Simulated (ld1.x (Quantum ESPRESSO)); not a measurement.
# Configuration tests for Al (Z = 13) (PAW)

Al, PAW, made with ld1.x (Quantum ESPRESSO) 7.5 (LDA (PZ), scalar-relativistic). Core [Ne], reference 3s2 3p1. Waves: 3s (bound): rcut 1.60, rcutus 2.20 bohr; 3s channel at 0.35 Ry: rcut 1.60, rcutus 2.20 bohr; 3p (bound): rcut 1.40, rcutus 1.75 bohr; 3p channel at 0.3 Ry: rcut 1.40, rcutus 1.75 bohr. Local part: all-electron potential smoothed inside 1.50 bohr (lloc = -1). Core correction: a·sin(br)/r model core, default radius (ld1.x builds one for every PAW set, though the input has nlcc=.false.). Augmentation charge: PSQ, inside the norm-conserving radii.

Energies are relative to the spin-unpolarised reference configuration 3s2 3p1; without spin polarisation the order of configurations can differ from experiment. Not all tests gave a result: test run stopped at test 4 of 9 (negative rho). The frozen-core shift is the all-electron ΔE with the core orbitals held at their reference shape minus the fully relaxed ΔE.

```json
{"valence configuration": "3s2 3p0", "charge": "+1", "ΔE all-electron (eV)": "5.847", "error AE − PS (meV)": "-1.2", "frozen-core shift (meV)": "+1.3"}
{"valence configuration": "3s1 3p0", "charge": "+2", "ΔE all-electron (eV)": "25.224", "error AE − PS (meV)": "-25", "frozen-core shift (meV)": "+27"}
{"valence configuration": "3s2 3p0.5", "charge": "+0.5", "ΔE all-electron (eV)": "2.125", "error AE − PS (meV)": "-0.1", "frozen-core shift (meV)": "+0.2"}
```

Levels in the configuration 3s1 3p0:

| level | all-electron (eV) | pseudo (eV) |
| --- | --- | --- |
| 3s | -23.936 | -23.986 |

Cost: the run behind this needed 1.5 s (wall time) on one thread (processor not recorded).
